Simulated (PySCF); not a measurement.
Ga2(mu-OMe)2(Cl)4 (C2H6Cl4Ga2O2), SMILES C[O][Ga]([Cl])[Cl].C[O][Ga]([Cl])[Cl] (of the two monomers; the molecule is their bridged dimer), neutral, multiplicity 1.

The structure is a stationary point at r2SCAN-D4/def2-SVP. The isomer is the one that the SMILES or the coordinates give; other isomers of the formula were not compared. One conformer was computed; it need not be the lowest.

Calculation: r2SCAN-D4/def2-SVP (PySCF).

Frequencies are harmonic and unscaled.

Computed vibrational spectrum:
```tsv
mode	ν (cm⁻¹)	IR (km/mol)	moving atoms (share of kinetic energy)
1	31	2.0	Cl 79 %, C 10 %
2	53	0.1	Cl 93 %
3	73	0.0	C 46 %, Cl 33 %, H 20 %
4	75	0.0	H 92 %
5	76	2.7	C 51 %, H 26 %, Cl 12 %, Ga 10 %
6	79	0.2	H 91 %, Cl 8 %
7	95	0.0	Cl 97 %
8	102	0.0	Cl 55 %, Ga 34 %
9	115	18.4	Cl 58 %, Ga 24 %, O 8 %
10	120	0.0	Cl 37 %, Ga 28 %, C 23 %, H 10 %
11	122	19.8	Cl 73 %, Ga 19 %
12	179	0.0	C 58 %, H 29 %, Ga 10 %
13	206	0.0	Ga 50 %, C 31 %, H 16 %
14	212	0.0	O 53 %, Ga 24 %, Cl 18 %
15	239	0.0	Ga 33 %, O 33 %, Cl 19 %, C 10 %
16	270	32.3	O 71 %, Cl 14 %
17	391	45.9	Cl 82 %, Ga 15 %
18	394	0.0	Cl 56 %, O 16 %, C 16 %, Ga 9 %
19	417	63.1	O 33 %, Ga 33 %, C 24 %
20	454	0.0	Cl 57 %, Ga 43 %
21	464	153.3	Cl 51 %, Ga 46 %
22	465	0.0	Ga 32 %, C 24 %, O 24 %, Cl 13 %
23	518	0.0	O 86 %, H 9 %
24	576	294.9	O 77 %, Ga 15 %
25	1063	453.7	O 51 %, C 46 %
26	1108	0.0	O 58 %, C 39 %
27	1171	3.4	H 77 %, C 18 %
28	1172	0.0	H 77 %, C 18 %
29	1200	0.0	H 74 %, C 19 %
30	1200	1.5	H 74 %, C 19 %
31	1459	0.4	H 89 %, C 9 %
32	1461	0.0	H 89 %, C 9 %
33	1472	0.0	H 97 %
34	1472	10.7	H 97 %
35	1473	9.8	H 97 %
36	1474	0.0	H 96 %
37	3036	88.4	H 98 %
38	3037	0.0	H 98 %
39	3151	0.0	H 90 %, C 10 %
40	3151	5.8	H 90 %, C 10 %
41	3153	0.0	H 90 %, C 10 %
42	3153	15.5	H 90 %, C 10 %
```
